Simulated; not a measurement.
Reactions of CH₉AlSiSn (`[AlH2][SiH2][CH2][SnH3]`).

Isolated molecules relaxed with PBE0-D4/def2-TZVP; ΔE leaves out vibrations. CCSD(T)/CBS is the MP2 limit (def2-TZVPP, def2-QZVPP) plus CCSD(T) − MP2 in def2-TZVPP, frozen cores. This one scheme is used for every species, atoms too. Functionals use def2-TZVPP. No spin–orbit coupling; open shells (•) take unrestricted orbitals. Spin–orbit coupling would lower the free atoms: a little for Al, C, Si; strongly for Sn. def2 core potentials past Kr. For Sn, Te outer-core shells are correlated without core-valence functions, so the limit isn't a true one: a few kJ/mol of doubt a bond, and 10 to 20 or more in all where bonds break to atoms. Each species was taken in one conformer, which may not be the lowest. Close contacts that the SMILES don't draw, and that count in the energies: H···Al 1.96 Å in `[AlH2][SiH2][CH2][SnH3]`; S···Al 2.52 Å in `[AlH2][SiH2]CS[SiH3]`; Al···Te 2.86 Å in `O=C[Te][SiH2][AlH2]`; H···Al 2.01 Å in `[AlH2][SiH2][SiH2][SiH3]`.

```tsv
reaction	CCSD/CBS(def2) (kJ/mol)	PBE0-D4 (kJ/mol)	r2SCAN-D4 (kJ/mol)	CCSD(T)/CBS(def2) (kJ/mol)
`[AlH2][SiH2][CH2][SnH3]` + H₂O → `O[SiH2][CH2][SnH3]` + `[AlH3]`	-75	-52	-66	-68
`[AlH2][SiH2][CH2][SnH3]` → Al• + C• + 9 H• + Si• + Sn•	3655	3635	3672	3696
`[AlH2][SiH2][CH2][SnH3]` + `BC[SiH3]` → `[AlH2][SiH2]BC[SiH3]` + `[CH3][SnH3]`	22	15	16	24
`[AlH2][SiH2][CH2][SnH3]` + `[SiH3]S` → `[AlH2][SiH2]CS[SiH3]` + `[SnH4]`	33	17	20	32
`[AlH2][SiH2][CH2][SnH3]` + H–F → `F[CH2][SnH3]` + `[AlH2][SiH3]`	138	136	130	145
`[AlH2][SiH2][CH2][SnH3]` + `O=C[TeH]` → `O=C[Te][SiH2][AlH2]` + `[CH3][SnH3]`	-67	-72	-72	-70
`[AlH2][SiH2][CH2][SnH3]` + `[SiH3][SiH3]` → `[AlH2][SiH2][SiH2][SiH3]` + `[CH3][SnH3]`	-5	-20	-16	-6
`[AlH2][SiH2][CH2][SnH3]` + H₂S → `[AlH2][SiH2]S` + `[CH3][SnH3]`	-37	-34	-35	-32
`[AlH2][SiH2][CH2][SnH3]` + CH₃NH₂ → `CN[CH2][SnH3]` + `[AlH2][SiH3]`	98	101	101	102
`[AlH2][SiH2][CH2][SnH3]` + NH₃ → `NC[SiH2][AlH2]` + `[SnH4]`	109	104	106	116
```

Largest T1 diagnostic: 0.018, for Al•.

Wall-clock times of runs on species here (2 to 15 atoms): PBE0-D4/def2-TZVPP single point (23 runs), 0.15 to 7.5 s each on 2 to 4 threads; CCSD(T)/def2-QZVPP single point (7 runs), 0.75 to 10 s each on 2 threads, plus one NVIDIA H100 GPU for 2 of the runs; MP2/def2-QZVPP single point (16 runs), 4.7 to 46 s each on 2 to 4 threads; PBE0-D4/def2-TZVP vibrational analysis (17 runs), 0.8 s to 4 min each on 2 to 4 threads. They ran on various AMD EPYC, Arm Neoverse and Intel Xeon processors (where recorded). Some hosts and some GPUs were shared with other jobs. The program was a development build.
